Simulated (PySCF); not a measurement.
**Distorted geometries of [Dy(CO3)2]−**

[Dy(CO3)2]− (singlet in the valence; each metal's 4f electrons, 9 of them, lie in its core potential, out of spins and levels). PySCF 2.14.0, RKS PBE, Dy lcecp-1-SVP with ECP55, O def2-SVP, C def2-SVP; non-relativistic Hamiltonian with scalar-relativistic core potentials where named; density fitting; no spin-orbit coupling. Relaxed geometry:

```xyz
9

Dy    0.0000    0.0000    0.0000
O     0.8004    0.8004    1.8646
O    -0.8004   -0.8004    1.8646
C     0.0000    0.0000    2.6315
O     0.0000    0.0000    3.8533
O     0.8004   -0.8004   -1.8646
O    -0.8004    0.8004   -1.8646
C     0.0000    0.0000   -2.6315
O     0.0000    0.0000   -3.8533
```

Q: Order these distorted geometries by energy above the relaxed one, lowest first.
A.
```xyz
9

Dy    0.0824   -0.0078   -0.0653
O     0.7331    0.7657    1.8448
O    -0.8811   -0.7797    1.8619
C     0.0152    0.0316    2.6891
O    -0.0231    0.0643    3.8899
O     0.7754   -0.8859   -1.9474
O    -0.7325    0.8211   -1.8855
C     0.0272   -0.0044   -2.5371
O     0.0033   -0.0048   -3.8503
```
B.
```xyz
9

Dy    0.0400   -0.0212    0.0149
O     0.7758    0.8346    1.8505
O    -0.7538   -0.7754    1.8604
C    -0.0060   -0.0031    2.6228
O    -0.0423   -0.0273    3.8239
O     0.8391   -0.8055   -1.8497
O    -0.8501    0.7911   -1.8642
C     0.0126    0.0136   -2.6195
O    -0.0153   -0.0068   -3.8391
```
C.
```xyz
9

Dy    0.1084    0.0609   -0.0838
O     0.5279    0.6128    2.0537
O    -0.8993   -0.8025    1.7117
C    -0.0760    0.0203    2.5772
O     0.1211   -0.0568    3.9732
O     0.9588   -0.6165   -1.7244
O    -0.6447    0.8691   -1.9435
C    -0.2016   -0.1910   -2.7847
O     0.1054    0.1038   -3.7794
```

A: B (0.15 eV), A (0.92 eV), C (10.32 eV).

Q: Which forces (eV/Å) act in the one that lies 0.92 eV up?

A: 
```
Dy  -0.77 -0.67  2.23
O    1.51  1.00  0.38
O    1.42  0.80  0.41
C   -2.46 -1.15 -2.94
O    0.30 -0.08  0.98
O    1.06 -0.92  2.44
O   -0.84  1.19  2.17
C   -0.27 -0.47 -9.34
O    0.05  0.30  3.66
```
Forces carry noise of the integration grid, about 0.01 to 0.03 eV/Å.

An lcecp potential fixes the number of 4f electrons, so in runs with it no electron can move into or out of that shell.

Run times: 4 timed runs behind this (inputs of 9 atoms) needed 4.8 to 33 s of wall time each, on 4 threads of Arm Neoverse V2. The hosts were shared, so the times are rough.
